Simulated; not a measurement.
A made-up structure of C$_{2}$H$_{3}$NSi, singlet:

```xyz
7
angstrom
Si 0.0610 -0.2946 -0.0335
C -0.5699 1.2233 -0.5619
C 0.9099 -1.1708 0.6336
N 0.4216 -1.6608 -0.4262
H -1.3366 1.1732 -1.2922
H -0.7051 1.9255 0.2205
H 1.5745 -1.4532 1.4389
```

It is relaxed with PBE-D4/def2-SVP and then PBE0-D4/def2-TZVP. Atoms count as bonded within 1.22 times the sum of their covalent radii (H–H: 0.88 Å). The end point is not checked to be a true minimum.

Question: Does its bonding change? (Judge from chemistry; the calculation decides.)

Answer: The calculation gives: No: no bond forms or breaks.

Where it ends: The first stage lowers the energy by 5.71 eV in 12 steps. It ends as C₂H₃NSi (C=[si]1cn1):
| atom | x (Å) | y (Å) | z (Å) |
| --- | --- | --- | --- |
| Si1 | 0.0553 | -0.0928 | -0.0324 |
| C2 | -0.8119 | 1.2681 | -0.5118 |
| C3 | 1.0516 | -1.2969 | 0.7546 |
| N4 | 0.5432 | -1.7470 | -0.3503 |
| H5 | -1.3867 | 1.2638 | -1.4280 |
| H6 | -0.8042 | 2.1641 | 0.0929 |
| H7 | 1.7082 | -1.8165 | 1.4541 |

For scale, one of the runs: PBE0-D4/def2-TZVP relaxation, 148 basis functions, launched by `dft run in.yaml --threads 2 --pin off --events-out ev --progress --plain --max-ram 4352MiB`. The run took about 20 s on 2 CPU threads of an Arm Neoverse V2 (shared host).
